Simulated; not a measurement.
Program: an electronic-structure code. Geometries: PBE0-D4/def2-TZVP. ΔE: electronic, gas phase. CCSD(T)/CBS is the MP2 limit (def2-TZVPP, def2-QZVPP) plus CCSD(T) − MP2 in def2-TZVPP, frozen cores. This one scheme is used for every species. Functionals use def2-TZVPP. HSE06 is defined as in plane-wave codes. Each species was taken in one conformer, which may not be the lowest.

Consider the ligand exchange at a B–C bond: `N#CB(N)O` + HCl → `NB(O)Cl` + `C#N`.

| level | ΔE (eV) |
| --- | --- |
| HSE06-D4 | -0.32 |
| BHLYP-D4 | -0.33 |
| r2SCANh | -0.34 |
| LC-ωPBE | -0.33 |
| RPA@PBE/def2-TZVPP | -0.29 |
| MP2/def2-SVP | -0.39 |
| MP2/def2-QZVPP | -0.36 |
| CCSD/CBS(def2) | -0.34 |

What does CCSD(T)/CBS give? (Estimate.)

The calculation gave: -0.34 eV. The listed levels differ from it by 0.02, 0.01, 0.00, 0.01, 0.05, -0.05, -0.02, 0.00 eV.

What do rigid-rotor, harmonic-oscillator terms from PBE0-D4/def2-TZVP frequencies (298.15 K, 1 bar) make of the CCSD(T)/CBS value? (Best estimate.)

Computed: ΔZPE = +0.06 eV, ΔH = -0.30 eV, ΔS = 2 J/(mol·K), ΔG = -0.30 eV.

Largest T1 diagnostic among the species: 0.014.

From BLYP to BHLYP (50 % exact exchange), in def2-TZVPP and without D4, ΔE moves by −0.05 eV. Leaving LDA and LC-ωPBE aside and taking each functional with its dispersion term where it has one, the values, not all of them listed here, spread over 0.07 eV, from r2SCAN0-D4 to BLYP-D4.

CCSD(T)/CBS has its own doubt, a few kJ/mol and more with outer-core shells, so smaller differences from it don't rank the levels.

Wall times of runs on species here (2 to 8 atoms): BLYP-D4/def2-TZVPP single point (4 runs), 0.2 to 2.1 s each; r2SCAN0-D4/def2-TZVPP single point (4 runs), 0.55 to 4.7 s each; LC-wPBE/def2-TZVPP single point, 2.5 s; PBE0-D4/def2-TZVP vibrational analysis (4 runs), 1.5 s to 1.7 min each. They ran on 2 threads of Arm Neoverse V1 (where recorded). Some hosts were shared, so the times are rough. The program was a development build.
